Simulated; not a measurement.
Program: an electronic-structure code. Geometries: PBE0-D4/def2-TZVP. ΔE: electronic, gas phase. CCSD(T)/CBS adds triple-zeta CCSD(T) − MP2 to the extrapolated MP2 energy (def2 sets, frozen cores). Double bonds are as drawn, so ΔE can hold a change between cis and trans. DFT in def2-TZVPP. One conformer a species, not always the lowest.

Reaction (formal exchange of groups at the Al–C bond): `[CH3][Al]([NH2])[OH]` + `C/C=C/C=O` → `[NH2][Al]([OH])[CH]=O` + `C/C=C/C`

```tsv
level	ΔE (kJ/mol)
B97M-V	78.7
r2SCAN0-D4	77.6
PBE	72.2
LC-ωPBE	68.1
CCSD(T)/def2-TZVPP	66.0
HF/def2-QZVPP	67.7
HF/CBS(def2)	67.8
CCSD/CBS(def2)	65.2
```

(1) What does CCSD(T)/CBS give? (An estimate is asked.)

(2) What do rigid-rotor, harmonic-oscillator terms from PBE0-D4/def2-TZVP frequencies (298.15 K, 1 bar) make of the CCSD(T)/CBS value? (Best estimate.)

Largest T1 diagnostic among the species: 0.014.

## Answers

(1) Computed: +66.9 kJ/mol. The listed levels differ from it by 11.8, 10.7, 5.3, 1.2, -0.9, 0.8, 0.9, -1.7 kJ/mol.

(2) Computed: ΔZPE = +1.6 kJ/mol, ΔH = +68.3 kJ/mol, ΔS = -13 J/(mol·K), ΔG = +72.1 kJ/mol. Modes under 50 cm⁻¹ make the entropy rough.

At CCSD(T), def2-SVP lies −5.4 kJ/mol from the extrapolated value and def2-TZVPP −0.9 kJ/mol. Leaving LDA and LC-ωPBE aside and taking each functional with its dispersion term where it has one, the values, not all of them listed here, spread over 12.4 kJ/mol, from ωB97X-V to r2SCAN-D4. LDA lies +6.7 kJ/mol from PBE without D4.

CCSD(T)/CBS has its own doubt, a few kJ/mol and more with outer-core shells, so smaller differences from it don't rank the levels.

Wall times of runs on species here (9 to 12 atoms): LC-wPBE/def2-TZVPP single point (3 runs), 1.7 to 3.7 s each; r2SCAN-D4/def2-TZVPP single point (4 runs), 3.1 to 6 s each; PBE0-D4/def2-TZVP relaxation (4 runs), 12 to 38 s each; PBE0-D4/def2-TZVP vibrational analysis (4 runs), 91 s to 3 min each. They ran on 2 to 4 threads of Arm Neoverse V1 or Intel Xeon Platinum 8259CL (where recorded). Some hosts were shared, and the program was a development build.
